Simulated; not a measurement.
Reactions of `F[Si](F)(Cl)[SiH2]Cl`.

Calculated with an electronic-structure code (gas phase, PBE0-D4/def2-TZVP geometries, no zero-point term in ΔE). CCSD(T)/CBS is the MP2 limit (def2-TZVPP, def2-QZVPP) plus CCSD(T) − MP2 in def2-TZVPP, frozen cores. This one scheme is used for every species. For Ge outer-core shells are correlated without core-valence functions, which leaves a few kJ/mol of doubt a bond. Scalar relativity is left out up to krypton. One conformer a species, not always the lowest.

Question: Order these by ΔE at CCSD(T)/CBS, lowest first. (Best estimate.)
A. `F[Si](F)(Cl)[SiH2]Cl` + `NC[SiH3]` → `[SiH3]CN[SiH2]Cl` + `F[SiH](F)Cl`
B. `F[Si](F)(Cl)[SiH2]Cl` + `C=C[Si](Cl)(Cl)Cl` → `Cl[SiH2]/C=C\[Si](Cl)(Cl)Cl` + `F[SiH](F)Cl`
C. `F[Si](F)(Cl)[SiH2]Cl` + `CC(=O)O` → `CC(=O)O[SiH2]Cl` + `F[SiH](F)Cl`
D. `F[Si](F)(Cl)[SiH2]Cl` + `[SH][GeH2][Cl]` → `F[Si](F)(Cl)[S][GeH2][Cl]` + `[SiH3]Cl`
E. `F[Si](F)(Cl)[SiH2]Cl` + `O[SiH3]` → `F[Si](F)(Cl)O[SiH3]` + `[SiH3]Cl`

Answer: E (-146.8 kJ/mol), C (-104.6 kJ/mol), A (-83.0 kJ/mol), D (-74.5 kJ/mol), B (-5.8 kJ/mol).

Largest T1 diagnostic: 0.015, for `CC(=O)O`.

Wall times of runs on species here: PBE0-D4/def2-TZVP vibrational analysis (10 runs), 13 s to 3.6 min each. They ran on 2 to 4 threads of Arm Neoverse V2 or Intel Xeon Platinum 8259CL (where recorded). Some shared hosts; development build.
